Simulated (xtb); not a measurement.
Here is a job for xtb.
```
$ xtb mol.xyz --gfn 1 --chrg -1 --opt --json

# file mol.xyz
6

C      0.08403317     0.04491990     0.26467544
C      0.02929386    -0.06309468     1.48318453
C     -0.06211988     0.02212702    -1.16978589
H      0.05769206     0.96008102    -1.65129969
H      0.88333730    -0.55272694    -1.61347522
H     -0.88492224    -0.50781682    -1.58789789
```

Q: What total energy at the end of the optimisation does xtb 6.7.1 with GFN1-xTB give?

A: -8.0198 Eh

Q: Predict the HOMO-LUMO gap from GFN1-xTB.

A: 4.44 eV
